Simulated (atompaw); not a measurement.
## gadolinium (Gd) PAW (atompaw): all-electron and pseudo phase curves

Gd (Z = 64), PAW, made with atompaw 4.2.0.5 (LDA (PW92), scalar-relativistic). Core [Kr] 4d10 5s2, reference 4f7 5p6 5d1 6s1 6p0 (charge +1). Waves: 6s (bound): rc 3.00 bohr; 6s channel at 1.95 Ry: rc 3.00 bohr; 5p (bound): rc 1.75 bohr; 6p (bound, empty): rc 2.95 bohr; 5d (bound): rc 2.45 bohr; 5d channel at -0.25 Ry: rc 2.45 bohr; 4f (bound): rc 1.60 bohr; 4f channel at 2.35 Ry: rc 1.60 bohr. Local part: troulliermartins scheme with l = 4 at 1 Ry, radius 2.55 bohr. Core correction: smooth core density matched at 2.75 bohr. Augmentation charge: sinc compensation charge, radius 2.75 bohr; PAW radius 3.00 bohr; waves and projectors: custom rrkj vanderbiltortho.

The phase is arctan(r·u′/u) with u = r·R(r), unwrapped; energies in Ry, scanned from -4 to 5 Ry. A pole is an energy at which the radial function vanishes at the test radius. The pseudo phase is shifted by a multiple of π to meet the all-electron one at the reference energy, and phase errors are pseudo minus all-electron; the curves can meet again beyond the range given. Levels narrower than the energy grid can be missing from the lists of poles.

Q: For each channel, where are the poles, and over which energies does the pseudopotential scatter like the atom?

A:

```json
{"channel": "s", "radius (bohr)": "3.00", "reference energy (Ry)": "-0.70", "poles, all-electron": "1.63", "poles, pseudo": "1.63", "unbroken range about the reference energy with phases within 0.05 rad": "-4.0 to 3.9", "phase error 1 Ry above the reference energy (rad)": "-0.001"}
{"channel": "p", "radius (bohr)": "3.00", "reference energy (Ry)": "-0.43", "poles, all-electron": "-2.37, 2.89", "poles, pseudo": "-2.37, 2.64", "unbroken range about the reference energy with phases within 0.05 rad": "below 3.7", "phase error 1 Ry above the reference energy (rad)": "-0.020"}
{"channel": "d", "radius (bohr)": "3.00", "reference energy (Ry)": "-0.64", "poles, all-electron": "-0.01", "poles, pseudo": "-0.01, 4.87", "unbroken range about the reference energy with phases within 0.05 rad": "the whole range", "phase error 1 Ry above the reference energy (rad)": "-0.000"}
{"channel": "f", "radius (bohr)": "3.00", "reference energy (Ry)": "-1.13", "poles, all-electron": "-1.10, 2.67", "poles, pseudo": "-1.10, 2.67", "unbroken range about the reference energy with phases within 0.05 rad": "below 4.6", "phase error 1 Ry above the reference energy (rad)": "+0.001"}
```

Note: ghost state, extra bound levels that the all-electron valence spectrum of the same l lacks: s at -57.7 eV. A true bound ghost makes a file unfit for plane-wave use.

Phases in the s channel:

| E (Ry) | all-electron | pseudo |
| --- | --- | --- |
| -4.00 | 1.448 | 1.394 |
| -3.52 | 1.374 | 1.362 |
| -3.04 | 1.340 | 1.333 |
| -2.56 | 1.300 | 1.296 |
| -2.08 | 1.242 | 1.239 |
| -1.60 | 1.140 | 1.138 |
| -1.12 | 0.907 | 0.906 |
| -0.64 | 0.149 | 0.149 |
| -0.16 | -0.949 | -0.950 |
| 0.32 | -1.313 | -1.314 |
| 0.80 | -1.454 | -1.454 |
| 1.28 | -1.531 | -1.531 |
| 1.76 | -1.584 | -1.584 |
| 2.24 | -1.627 | -1.627 |
| 2.72 | -1.670 | -1.671 |
| 3.20 | -1.720 | -1.725 |
| 3.68 | -1.788 | -1.813 |
| 4.16 | -1.909 | -2.037 |
| 4.64 | -2.214 | -3.395 |

The atompaw run behind this took 12 s of wall time on one thread (processor not recorded).
